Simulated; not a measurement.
The numbers below are computed, except where a source is named.
Mn III, configuration [Ar] 3d5 (the NIST ground configuration).

Code: a radial shooting solver on a logarithmic mesh with Libxc functionals. Model: scalar-relativistic Kohn-Sham, r2SCAN, spin-polarised, spherical densities, finite nucleus; open shells are filled with parallel spins first; meta-GGA in the generalised Kohn-Sham scheme; Fermi nuclear charge, rms radius 3.7057 fm.

Energy parts (eV):
| part | energy |
|---|---|
| total | -31507.873 |
| kinetic | 31857.769 |
| electron-nucleus | -74820.156 |
| Hartree | 12872.074 |
| exchange-correlation | -1417.560 |

Orbitals (lengths in bohr, moments of r in powers of bohr):
| orbital | occ. | eigenvalue (eV) | <r> |
|---|---|---|---|
| 1s up | 1 | -6469.567 | 0.06091 |
| 1s down | 1 | -6469.613 | 0.06091 |
| 2s up | 1 | -770.2012 | 0.2791 |
| 2s down | 1 | -767.4227 | 0.2784 |
| 2p up | 3 | -653.3853 | 0.2473 |
| 2p down | 3 | -651.2704 | 0.2465 |
| 3s up | 1 | -108.7641 | 0.8514 |
| 3s down | 1 | -101.9072 | 0.8563 |
| 3p up | 3 | -76.2175 | 0.9030 |
| 3p down | 3 | -69.3772 | 0.9100 |
| 3d up | 5 | -26.1862 | 1.120 |
| 3d down | 0 | -19.4023 | 1.178 |
| 4s up | 0 | -19.3660 | 2.544 |
| 4p up | 0 | -13.4979 | 3.055 |

The highest occupied level is 3d up at -26.186 eV. Summed over all electrons, <r^2> = 16.15 bohr^2, which gives a Langevin (diamagnetic) susceptibility term of -12.8 x 10^-6 cm^3/mol. The spin density at the nucleus is -1.237 e/bohr^3 (1s 0.038, 2s -2.880, 3s 1.605). The density falls to 0.001 e/bohr^3 at r = 3.02 bohr. The electron density at the nucleus is 1.324e+04 e/bohr^3 (large components only).

The calculation behind this took 0.2 s on one thread (processor not recorded).
